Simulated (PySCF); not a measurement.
Ionisation energy of Po⁺ by level of theory

Po⁺ [Xe] 4f14 5d10 6s2 6p3 [6p1/2^2 6p3/2^1, M_J = 3/2] → Po²⁺ [Xe] 4f14 5d10 6s2 6p2 [6p1/2^2, M_J = 0], as a difference of total energies. Computed with PySCF 2.14 in x2c-TZVPPall-2c, with the two-component X2C-1e Hamiltonian. Correlated levels: [Kr] 4d10 4f14 frozen; the 24 highest virtual spinors dropped. "Screened" scales the spin-orbit matrix elements by Boettger's factors to mimic the two-electron term; Breit and QED terms are absent.

| method | ionisation energy (eV) |
| --- | --- |
| GHF (spin-free) | 17.527 |
| GMP2 (spin-free) | 18.005 |
| GHF (screened spin-orbit) | 15.713 |
| GMP2 (screened spin-orbit) | 16.122 |

Problem. How much does correlation contribute at GMP2 (screened spin-orbit)?

Solution. 16.122 − (15.713) = 0.409 eV, measured against GHF (screened spin-orbit).

The spin-free rows relax to the high-spin LS determinant and lack the spin-orbit shift.

Errors of the correlated levels include the incompleteness of this basis and the frozen core.

The labels give the starting determinants; with spin-orbit coupling the two ends relaxed to ⟨J²⟩ = 3.77, ⟨L²⟩ = 1.12, ⟨S²⟩ = 2.92 and ⟨J²⟩ = 0.00, ⟨L²⟩ = 1.52, ⟨S²⟩ = 1.52.

For comparison: 19.3 ± 1.7 eV (semi-empirical (NIST evaluation); NIST Atomic Spectra Database, ionization energies).
